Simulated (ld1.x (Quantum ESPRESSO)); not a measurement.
## Cutoff test, Am, TM

americium (Am), norm-conserving Troullier–Martins (Kleinman–Bylander form), made with ld1.x (Quantum ESPRESSO) 7.5 (PBE, scalar-relativistic). Core [Rn] 5f6, reference 6d1 7s2 7p0. Waves: 7s (bound): rc 3.20 bohr; 7p (bound, empty): rc 3.70 bohr; 6d (bound): rc 3.55 bohr. Local part: all-electron potential smoothed inside 2.70 bohr (lloc = -2). Core correction: none.

The pseudo-atom Hamiltonian at the reference potential is diagonalised in spherical Bessel functions j_l(qr) that vanish at 20 bohr, with q² up to the cutoff. All-electron valence levels (Ry): 7s -0.3270, 7p -0.0822, 6d -0.1543.

Problem. How do the lowest levels (Ry) of each channel move with the cutoff, and are there ghosts?

Solution.

```tsv
cutoff (Ry)	s #1	s #2	p #1	d #1	f #1	f #2	Σ f·Δε (mRy)
8	-0.3261	-0.0041	-0.0820	-0.1451	0.0954	0.2053	11.1
10	-0.3268	-0.0046	-0.0820	-0.1522	0.0954	0.2053	2.7
12	-0.3269	-0.0046	-0.0821	-0.1540	0.0954	0.2053	0.5
15	-0.3269	-0.0046	-0.0822	-0.1543	0.0954	0.2053	0.2
18	-0.3270	-0.0047	-0.0822	-0.1543	0.0954	0.2053	0.1
400	-0.3270	-0.0047	-0.0822	-0.1543	0.0954	0.2053	0.0
```

Result: no extra level below or beside the all-electron valence levels (s, p, d, f tested); 10 mRy is reached at 10 Ry and 1 mRy at 12 Ry.

Timing: the run behind this needed 2 s of wall time on one thread (processor not recorded).
